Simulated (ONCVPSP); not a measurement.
# PBE ONCV dataset for Cf, scalar-relativistic all-electron reference.

* Element: californium (Cf)
* Generator: ONCVPSP 4.0.1
* Type: optimised norm-conserving Vanderbilt (ONCV)
* Functional: PBE
* Relativity: scalar-relativistic
* Frozen core: [Xe] 4f14 5d10
* Valence charge: 20
* Reference configuration: 5f9 6s2 6p6 (charge +3)
* Partial waves: 6s: rc 1.55 bohr, ncon 3, nbas 6, qcut 4.8 1/bohr, 2 projectors, debl 0.7 Ha; 6p: rc 1.70 bohr, ncon 5, nbas 9, qcut 4.3 1/bohr, 2 projectors, debl 3.8 Ha; d scattering state at 0.03 Ha: rc 1.50 bohr, ncon 4, nbas 7, qcut 6.5 1/bohr, 3 projectors, debl 3.5 Ha; 5f: rc 1.50 bohr, ncon 3, nbas 8, qcut 9.6 1/bohr, 1 projector
* Local potential: polynomial inside 1.10 bohr (lpopt 5, dvloc0 0 Ha)
* Core correction: none

In the s channel the program set the typed energies aside and used -3.116, 0.250 Ha. In the d channel the program set the typed energies aside and used 0.050, 3.550, 7.050 Ha.

Question: Does the generator finish with these settings?

Answer: Yes, a potential is produced and its reference levels are reproduced.

Question: Estimate the cutoffs (Ha) at which the residual kinetic energy of the hardest occupied pseudo-wave falls to 1 and 0.1 mHa per electron.

Answer: 76 Ha and 91 Ha.

Question: What does a ghost test show?

Answer: Ghosts flagged at negative energy: s at -204.6 eV, d at -254.8 eV; GHOST(+) flagged for p at 9.9 eV, d at 174.1 eV. A true bound ghost makes a file unfit for plane-wave use.

Question: Which valence shell sets the plane-wave cutoff?

Answer: 6p: 76 Ha for 1 mHa per electron, against 42 Ha for 5f.

Question: Tests: 5f10 6s2 6p6 7s2; 5f10 6s2 6p6 7s1; 5f10 6s2 6p6; 5f10 6s2 6p5 7s2. Which has the largest error in its energy relative to the reference configuration, and how large is it?

Answer: 5f10 6s2 6p5 7s2, with -74 meV (all-electron minus pseudo) on -15.36 eV.

The ONCVPSP run behind this took 4.4 s (wall time) on one thread (processor not recorded).
